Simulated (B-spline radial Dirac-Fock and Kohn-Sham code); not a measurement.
## Magnetic form factor of the 5d shell of Mt³⁶⁺

System: the Mt³⁶⁺ ion, 1s2 2s2 2p6 3s2 3p6 3d10 4s2 4p6 4d10 4f14 5s2 5p6 5d5 (predicted ground configuration).

Input of the calculation (task.json; shells as n, l, electrons):

```json
{"items": [{
  "Z": 109,
  "q": 36,
  "cfg": [[1, 0, 2], [2, 0, 2], [2, 1, 6], [3, 0, 2], [3, 1, 6], [3, 2, 10], [4, 0, 2], [4, 1, 6], [4, 2, 10], [4, 3, 14], [5, 0, 2], [5, 1, 6], [5, 2, 5]],
  "A": 277,
  "rrms": 6.0196,
  "do": ["scatter"],
  "s": [0.0, 0.05, 0.1, 0.15, 0.2, 0.25, 0.3, 0.35, 0.4, 0.45, 0.5, 0.6, 0.7, 0.8, 0.9, 1.0, 1.1, 1.2, 1.4, 1.6, 1.8, 2.0, 2.5, 3.0, 3.5, 4.0, 5.0, 6.0],
  "pz": [0, 0.1, 0.15, 0.21, 0.31, 0.45, 0.65, 0.95, 1.4, 2.0, 2.9, 4.3, 6.2, 9.1, 13.0, 19.0, 28.0, 41.0, 59.0, 87.0, 130.0],
  "hv_scatter": [1000, 8047.8, 17479.3, 30000, 50000, 100000, 200000, 500000]
}]}
```

Command: `python xray_run.py task.json out`

Calculated with a radial atomic solver, using Dirac-Fock orbitals of the configuration average with a finite nucleus. ⟨j_K⟩ is the integral of the 5d radial density with the spherical Bessel function j_K(4πsr), s = sin θ/λ.

| s (Å⁻¹) | ⟨j0⟩ | ⟨j2⟩ | ⟨j4⟩ |
| --- | --- | --- | --- |
| 0 | 1.0000 | 0.0000 | 0.0000 |
| 0.05 | 0.9937 | 0.0025 | 0.0000 |
| 0.1 | 0.9751 | 0.0099 | 0.0000 |
| 0.15 | 0.9446 | 0.0219 | 0.0002 |
| 0.2 | 0.9033 | 0.0380 | 0.0005 |
| 0.25 | 0.8524 | 0.0574 | 0.0012 |
| 0.3 | 0.7933 | 0.0793 | 0.0024 |
| 0.35 | 0.7279 | 0.1028 | 0.0043 |
| 0.4 | 0.6579 | 0.1269 | 0.0071 |
| 0.45 | 0.5851 | 0.1507 | 0.0108 |
| 0.5 | 0.5115 | 0.1732 | 0.0156 |
| 0.6 | 0.3682 | 0.2111 | 0.0283 |
| 0.7 | 0.2400 | 0.2356 | 0.0451 |
| 0.8 | 0.1349 | 0.2441 | 0.0646 |
| 0.9 | 0.0569 | 0.2367 | 0.0850 |
| 1 | 0.0061 | 0.2156 | 0.1042 |
| 1.1 | -0.0203 | 0.1846 | 0.1200 |
| 1.2 | -0.0273 | 0.1480 | 0.1309 |
| 1.4 | -0.0056 | 0.0747 | 0.1346 |
| 1.6 | 0.0301 | 0.0206 | 0.1162 |

Radial moments of the shell: ⟨r²⟩ = 0.3420, ⟨r⁴⟩ = 0.1619, ⟨r⁶⟩ = 0.09640 in powers of bohr.
